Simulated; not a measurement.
`BOB1CO1`. Charge 0, multiplicity 1.

Cartesian coordinates in Å:
```
B 1.417 -0.384 1.441
O 0.957 0.411 0.433
B -0.136 0.183 -0.330
C -1.240 0.541 -1.282
O -0.926 -0.825 -0.690
H 2.467 -0.089 1.928
H 0.764 -1.320 1.806
H -1.101 0.564 -2.359
H -2.202 0.921 -0.948
```

Problem. What are the harmonic wavenumbers in cm⁻¹ at PBE0-D4/def2-TZVP (finite differences of forces, unscaled)? (Best estimate.)

Solution. The program gave: 23, 165, 223, 442, 450, 662, 856, 902, 1031, 1049, 1063, 1085, 1198, 1253, 1351, 1468, 1690, 2575, 2678, 3120, 3201.

Problem. Is this a minimum?

Solution. Yes, all 21 modes are real.

Problem. Give the ideal-gas thermochemistry at 298.15 K and 1 bar (rigid rotor, harmonic oscillator; point group C1, symmetry number 1).

Solution. Zero-point energy 158.4 kJ/mol; H(298) − E = 176.2 kJ/mol; entropy 322.1 J/(mol·K), of which translation 161.8, rotation 104.1, vibration 56.2; G(298) − E = 80.1 kJ/mol. Modes under 100 cm⁻¹ are hindered rotations or soft bends, so the harmonic entropy is rough.

Wall-clock times of runs on this molecule (9 atoms): PBE0-D4/def2-TZVP vibrational analysis, 1.8 min; PBE0-D4/def2-TZVP relaxation, 3.1 min. They ran on 2 threads of Intel Xeon at 2.6 GHz. The hosts were shared, so the times are rough. The program was a development build.
